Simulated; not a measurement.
The numbers below are computed, except where a source is named.
Cu2+, 27 electrons, occupied as [Ar] 3d9 (the NIST ground configuration).

Level of theory: scalar-relativistic Kohn-Sham, LDA (Slater exchange, Perdew-Wang correlation), spin-unpolarised, spherical densities, point nucleus (a radial shooting solver on a logarithmic mesh with Libxc functionals).

Energy parts (eV):
| part | energy |
|---|---|
| total | -44930.264 |
| kinetic | 45581.254 |
| electron-nucleus | -107582.204 |
| Hartree | 18818.031 |
| exchange-correlation | -1747.344 |

Orbitals (lengths in bohr, moments of r in powers of bohr):
[
 {"orbital": "1s", "occ.": "2", "eigenvalue (eV)": "-8859.104", "<r^2>": "0.003667", "<1/r>": "29.11", "<r>": "0.05221"},
 {"orbital": "2s", "occ.": "2", "eigenvalue (eV)": "-1086.205", "<r^2>": "0.06553", "<1/r>": "6.315", "<r>": "0.2357"},
 {"orbital": "2p", "occ.": "6", "eigenvalue (eV)": "-942.2216", "<r^2>": "0.05239", "<1/r>": "6.205", "<r>": "0.2066"},
 {"orbital": "3s", "occ.": "2", "eigenvalue (eV)": "-139.7963", "<r^2>": "0.5851", "<1/r>": "2.001", "<r>": "0.7113"},
 {"orbital": "3p", "occ.": "6", "eigenvalue (eV)": "-97.5744", "<r^2>": "0.6575", "<1/r>": "1.852", "<r>": "0.7458"},
 {"orbital": "3d", "occ.": "9", "eigenvalue (eV)": "-29.9857", "<r^2>": "1.114", "<1/r>": "1.460", "<r>": "0.9218"},
 {"orbital": "4s", "occ.": "0", "eigenvalue (eV)": "-22.5444", "<r^2>": "5.766", "<1/r>": "0.5788", "<r>": "2.252"},
 {"orbital": "4p", "occ.": "0", "eigenvalue (eV)": "-15.3824", "<r^2>": "8.445", "<1/r>": "0.4744", "<r>": "2.717"},
 {"orbital": "4d", "occ.": "0", "eigenvalue (eV)": "-7.1176", "<r^2>": "23.03", "<1/r>": "0.2950", "<r>": "4.468"},
 {"orbital": "4f", "occ.": "0", "eigenvalue (eV)": "-3.6136", "<r^2>": "73.03", "<1/r>": "0.1429", "<r>": "8.043"}
]

The highest occupied level is 3d at -29.986 eV. The density falls to 0.001 e/bohr^3 at r = 2.92 bohr. Summed over all electrons, <r^2> = 15.60 bohr^2, which gives a Langevin (diamagnetic) susceptibility term of -12.4 x 10^-6 cm^3/mol. For comparison, the ionisation energy in NIST's Atomic Spectra Database is 36.84 eV (measured). In exact Kohn-Sham theory the highest level is minus the ionisation energy, but local and semilocal functionals leave it too shallow, through self-interaction and a potential that decays too fast; potentials with the right tail come closer.

Run on one thread of a shared host, so times are rough (Arm Neoverse N1): 0.13 s of CPU time, 0.13 s wall, 15 iterations on 2486 mesh points.

Beside tabulated values, note that spin-unpolarised runs miss the spin-polarisation part of the exchange energy of open shells.
